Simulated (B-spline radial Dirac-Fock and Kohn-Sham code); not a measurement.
## Elastic scattering of 300 keV electrons by atomic americium

Method: relativistic (Dirac) partial waves in the static field of the Dirac-Fock atom with Furness-McCarthy exchange, without polarisation or absorption potentials. Computed with an atomic code on a B-spline grid.

The run's input, task.json:

```json
{"items": [{
  "Z": 95,
  "q": 0,
  "cfg": [[1, 0, 2], [2, 0, 2], [2, 1, 6], [3, 0, 2], [3, 1, 6], [3, 2, 10], [4, 0, 2], [4, 1, 6], [4, 2, 10], [4, 3, 14], [5, 0, 2], [5, 1, 6], [5, 2, 10], [5, 3, 7], [6, 0, 2], [6, 1, 6], [7, 0, 2]],
  "A": 243,
  "rrms": 5.9048,
  "do": "elastic",
  "energies": [[300000, 0]],
  "theta": [0, 1, 2, 3, 5, 7, 10, 15, 20, 25, 30, 40, 50, 60, 70, 80, 90, 100, 110, 120, 130, 140, 150, 160, 170, 180]
}]}
```

Launch: `python xray2_run.py task.json out`

```csv
θ (°),dσ/dΩ (a₀²/sr),Sherman function
0,2550,0.000
1,119,0.000
2,17.2,0.000
3,4.92,0.000
5,0.920,0.000
7,0.291,0.000
10,0.0819,0.001
15,0.0188,0.005
20,0.00657,0.011
25,0.00291,0.018
30,0.00153,0.025
40,0.000592,0.024
50,0.000305,-0.003
60,0.000184,-0.056
70,0.000123,-0.126
80,8.67e-05,-0.209
90,6.35e-05,-0.298
100,4.78e-05,-0.388
110,3.67e-05,-0.473
120,2.86e-05,-0.545
130,2.28e-05,-0.590
140,1.85e-05,-0.594
150,1.55e-05,-0.541
160,1.35e-05,-0.419
170,1.23e-05,-0.231
180,1.19e-05,0.000
```

Task: What integrated cross sections go with this distribution?

Result: The total elastic cross section is 0.634 a₀², the first transport cross section 0.00142 a₀² and the second, weighted with (3/2) sin²θ, 0.00326 a₀². The mean deflection is ⟨1 − cos θ⟩ = 0.00224, and 0.031 % of the collisions scatter beyond 90°.
